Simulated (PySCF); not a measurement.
# A survey of 31P NMR shifts

- NMR shieldings at PBE0/pcSseg-1/GIAO
- structure optimised with GFN2-xTB
- program: PySCF
- non-relativistic Hamiltonian, isolated molecule, averaged over atoms made equivalent by symmetry, fast rotation or ring inversion, single conformer

Shieldings were converted by a linear fit to measured shifts: 31P: δ = 270.09 − 0.828σ (rms 18.1 ppm, 64 shifts vs H3PO4, solution or neat liquid). A few per cent of atoms miss by over 2 rms, more outside the fitted compound classes.

(1) Give the 31P shifts of `CP(=S)(C1CC1)C1CC1`, `C#C[P@@](C)(=S)[C@@H](C)CC`.

(2) Match the shifts 31.2, 5.7, -9.7, -208.6 ppm to `CN=P1(NC)CCCC1`, `C=CCN(C)[SiH](P)P`, `CC#C[P@@H](=S)C(C)(C)C`, `CC=P1(C)CCCCC1`.

Answers

(1) 
```csv
compound,environment,δ (ppm)
CP(=S)(C1CC1)C1CC1,"phosphorus bonded to 3 C, S",43.5
C#C[P@@](C)(=S)[C@@H](C)CC,"phosphorus bonded to 3 C, S",18.3
```

(2) 31.2: CN=P1(NC)CCCC1 (phosphorus bonded to 2 C, 2 N, in a 5-membered ring); 5.7: CC#C[P@@H](=S)C(C)(C)C (phosphorus bonded to 2 C, S, H); -9.7: CC=P1(C)CCCCC1 (phosphorus bonded to 4 C, in a 6-membered ring); -208.6: C=CCN(C)[SiH](P)P (phosphorus bonded to Si, 2 H).

Time and hardware: 6 timed runs behind this (PBE0/pcSseg-1 NMR shielding; inputs of 21 to 26 atoms) took 46 to 82 s of wall time each (median 55 s), on one thread of Arm Neoverse N1 or Arm Neoverse V2 (where recorded). Some hosts were shared with other jobs.
